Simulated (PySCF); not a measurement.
Someone meant to run PySCF with CCSD/3-21G on C₃H₇, doublet, at a GFN2-xTB geometry.

Here is a job for PySCF.
```python
from pyscf import gto, scf, cc

mol = gto.Mole()
mol.atom = '''
C 
C  1 1.471681
C  1 1.544814 2 111.889869
H  1 1.093845 2 110.167283 3 -119.758830
H  1 1.092810 4 108.672541 2 120.932731
H  3 1.087449 1 110.078571 5 58.727016
H  2 1.072705 1 120.649426 5 32.207564
H  2 1.072841 7 2.062643 1 -169.475524
H  3 1.087134 6 108.857079 1 -120.910222
H  3 1.087145 9 108.572112 6 118.369960
'''
mol.basis = '3-21g'
mol.spin = 1
mol.verbose = 4
mol.build()

mf = scf.UHF(mol)
mf.kernel()

mycc = cc.CCSD(mf)
mycc.kernel()
print('E(CCSD) = %.10f' % mycc.e_tot)
```

Output, abridged:

```
PySCF version 2.14.0

[INPUT] verbose = 4
[INPUT] num. atoms = 10
[INPUT] num. electrons = 25
[INPUT] charge = 0
[INPUT] spin (= nelec alpha-beta = 2S) = 1
[INPUT] symmetry False subgroup None
[INPUT] Mole.unit = angstrom
[INPUT] Symbol           X                Y                Z      unit          X                Y                Z       unit  Magmom
[...]
nuclear repulsion = 89.6400845825199
number of shells = 29
number of NR pGTOs = 66
number of NR cGTOs = 41
basis = 3-21g
ecp = {}

******** <class 'pyscf.scf.uhf.UHF'> ********
method = UHF
initial guess = minao
damping factor = 0
level_shift factor = 0
DIIS = <class 'pyscf.scf.diis.CDIIS'>
diis_start_cycle = 1
diis_space = 8
diis_damp = 0
SCF conv_tol = 1e-09
SCF conv_tol_grad = None
SCF max_cycles = 50
direct_scf = True
direct_scf_tol = 1e-13
number electrons alpha = 13  beta = 12
Set gradient conv threshold to 3.16228e-05
init E= -105.294178051732

cycle= 1 E= -104.532186966157  delta_E= 0.762  |g|= 0.273  |ddm|= 14.6
cycle= 2 E= -104.587688120136  delta_E= -0.0555  |g|= 0.0692  |ddm|= 8.81
cycle= 3 E= -104.592155675802  delta_E= -0.00447  |g|= 0.0244  |ddm|= 0.734
cycle= 4 E= -104.592773655893  delta_E= -0.000618  |g|= 0.00981  |ddm|= 0.23
cycle= 5 E= -104.59296380259  delta_E= -0.00019  |g|= 0.00378  |ddm|= 0.21
cycle= 6 E= -104.593004056361  delta_E= -4.03e-05  |g|= 0.00175  |ddm|= 0.272
cycle= 7 E= -104.593016351248  delta_E= -1.23e-05  |g|= 0.000867  |ddm|= 0.144
cycle= 8 E= -104.593020049506  delta_E= -3.7e-06  |g|= 0.000399  |ddm|= 0.103
cycle= 9 E= -104.593020848001  delta_E= -7.98e-07  |g|= 0.000197  |ddm|= 0.0589
cycle= 10 E= -104.593021057586  delta_E= -2.1e-07  |g|= 0.000118  |ddm|= 0.0172
cycle= 11 E= -104.593021144538  delta_E= -8.7e-08  |g|= 8.15e-05  |ddm|= 0.00871
cycle= 12 E= -104.593021211514  delta_E= -6.7e-08  |g|= 4.75e-05  |ddm|= 0.0104
cycle= 13 E= -104.593021236107  delta_E= -2.46e-08  |g|= 2.63e-05  |ddm|= 0.00446
cycle= 14 E= -104.593021242626  delta_E= -6.52e-09  |g|= 1.32e-05  |ddm|= 0.00258
cycle= 15 E= -104.593021243704  delta_E= -1.08e-09  |g|= 6.39e-06  |ddm|= 0.00129
cycle= 16 E= -104.593021243877  delta_E= -1.74e-10  |g|= 2.23e-06  |ddm|= 0.000335
Extra cycle  E= -104.593021243885  delta_E= -7.59e-12  |g|= 1.46e-06  |ddm|= 0.000193
converged SCF energy = -104.593021243885  <S^2> = 0.76459145  2S+1 = 2.0145386

******** <class 'pyscf.cc.uccsd.UCCSD'> ********
CC2 = 0
CCSD nocc = (np.int64(13), np.int64(12)), nmo = (41, 41)
max_cycle = 50
direct = 0
conv_tol = 1e-07
conv_tol_normt = 1e-06
diis_space = 6
diis_start_cycle = 0
diis_start_energy_diff = 1e+09
Init t2, MP2 energy = -0.247054567028099
Init E_corr(UCCSD) = -0.247054567030309
cycle = 1  E_corr(UCCSD) = -0.273113841750786  dE = -0.0260592747  norm(t1,t2) = 0.0640979
cycle = 2  E_corr(UCCSD) = -0.281564377287182  dE = -0.00845053554  norm(t1,t2) = 0.0242946
cycle = 3  E_corr(UCCSD) = -0.28635208887232  dE = -0.00478771159  norm(t1,t2) = 0.011923
cycle = 4  E_corr(UCCSD) = -0.286448321942206  dE = -9.62330699e-05  norm(t1,t2) = 0.00372614
cycle = 5  E_corr(UCCSD) = -0.286379143324255  dE = 6.9178618e-05  norm(t1,t2) = 0.00222408
cycle = 6  E_corr(UCCSD) = -0.286427541655925  dE = -4.83983317e-05  norm(t1,t2) = 0.00115855
cycle = 7  E_corr(UCCSD) = -0.286434458271025  dE = -6.9166151e-06  norm(t1,t2) = 0.000495209
cycle = 8  E_corr(UCCSD) = -0.286431612390365  dE = 2.84588066e-06  norm(t1,t2) = 0.000225579
cycle = 9  E_corr(UCCSD) = -0.28643364384961  dE = -2.03145924e-06  norm(t1,t2) = 0.000109173
cycle = 10  E_corr(UCCSD) = -0.28643336823834  dE = 2.7561127e-07  norm(t1,t2) = 5.6845e-05
cycle = 11  E_corr(UCCSD) = -0.286432460154538  dE = 9.08083803e-07  norm(t1,t2) = 3.80306e-05
cycle = 12  E_corr(UCCSD) = -0.286431620995082  dE = 8.39159456e-07  norm(t1,t2) = 2.8378e-05
cycle = 13  E_corr(UCCSD) = -0.286431483820451  dE = 1.3717463e-07  norm(t1,t2) = 1.9401e-05
cycle = 14  E_corr(UCCSD) = -0.28643187706997  dE = -3.93249519e-07  norm(t1,t2) = 1.10588e-05
cycle = 15  E_corr(UCCSD) = -0.286432017706825  dE = -1.40636855e-07  norm(t1,t2) = 5.90455e-06
cycle = 16  E_corr(UCCSD) = -0.286431993382919  dE = 2.43239067e-08  norm(t1,t2) = 3.80763e-06
cycle = 17  E_corr(UCCSD) = -0.286431889980398  dE = 1.0340252e-07  norm(t1,t2) = 2.54408e-06
cycle = 18  E_corr(UCCSD) = -0.286431847274456  dE = 4.27059428e-08  norm(t1,t2) = 1.35288e-06
cycle = 19  E_corr(UCCSD) = -0.28643184258362  dE = 4.69083539e-09  norm(t1,t2) = 6.64831e-07
UCCSD converged
E(UCCSD) = -104.8794530864687  E_corr = -0.2864318425836202
E(CCSD) = -104.8794530865
```

Diagnose this run.

The angle in row 8 of the Z-matrix is in radians. The run ends without an error, but with the wrong result: -104.87945 Eh against -117.28164 Eh for the correct input (12.40 Eh). Signs: nuclear repulsion 89.64 Eh in place of 76.28 Eh. Mend: give it in degrees.
```diff
 H  2 1.072705 1 120.649426 5 32.207564
-H  2 1.072841 7 2.062643 1 -169.475524
+H  2 1.072841 7 118.180759 1 -169.475524
 H  3 1.087134 6 108.857079 1 -120.910222
```
